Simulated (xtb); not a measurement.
Intended: Cl$_{2}$Hg, charge +1, doublet, at a GFN2-xTB geometry (such geometries of metal compounds can be far from the true shape) (a state made from the parent by changing its charge; the spin is typed, not shown lowest), atoms displaced at random by about 0.06 Å a coordinate, xtb with GFN2-xTB.

Here is a job for xtb.
```
$ xtb mol.xyz --gfn 2 --chrg 1 --uhf 1 --ohess --iterations 3 --json

# file mol.xyz
3

Hg     0.01960069     0.00579671    -0.03248370
Cl    -0.03707974    -0.09952014    -2.33600965
Cl    -0.01448685     0.06980929     2.43428912
```

The log (banner, timings and long lists left out):

```
          :  -> wf. convergence          0.1000000E-03 e    :
          :  Broyden damping             0.4000000          :
          :  net charge                          1          :
          :  unpaired electrons                  1          :
          ...................................................

 iter      E             dE          RMSdq      gap      omega  full diag
   1     -9.3210712 -0.932107E+01  0.219E+01    2.65       0.0  T
   2     -9.2032110  0.117860E+00  0.151E+01    3.10       1.0  T
   3     -8.8800357  0.323175E+00  0.140E+01    1.85       1.0  T

   *** convergence criteria cannot be satisfied within 3 iterations ***

         #    Occupation            Energy/Eh            Energy/eV
      -------------------------------------------------------------
         1        2.0000           -1.3499406             -36.7338
         2        2.0000           -1.2104403             -32.9378
         3        2.0000           -0.8366436             -22.7662
         4        2.0000           -0.7948655             -21.6294
         5        2.0000           -0.7948649             -21.6294
         6        2.0000           -0.6854278             -18.6514
         7        1.5005           -0.5947551             -16.1841
         8        1.4995           -0.5947511             -16.1840 (HOMO)
ERROR STOP

Error termination. Backtrace:
         9                         -0.5268701             -14.3369 (LUMO)
        10                         -0.3276980              -8.9171
        11                         -0.3276070              -8.9146
        12                         -0.3191638              -8.6849
        13                         -0.3191638              -8.6849
       ...                                ...                  ...
        22                          0.3442531               9.3676
      -------------------------------------------------------------
                  HL-Gap            0.0678810 Eh            1.8471 eV
             Fermi-level           -0.5777818 Eh          -15.7222 eV

########################################################################
[ERROR] Program stopped due to fatal error
-3- Single point calculation terminated
-2- xtb_calculator_singlepoint: Electronic structure method terminated
-1- scf: Self consistent charge iterator did not converge
########################################################################

abnormal termination of xtb
```

Question: What went wrong, and how is it mended?

Answer: --iterations 3 is too few SCF cycles. The run doesn't converge: `-1- scf: Self consistent charge iterator did not converge`. Mend: leave the default.
```diff
-$ xtb mol.xyz --gfn 2 --chrg 1 --uhf 1 --ohess --iterations 3 --json
+$ xtb mol.xyz --gfn 2 --chrg 1 --uhf 1 --ohess --json
```
The mended run converges to -9.37226 Eh.
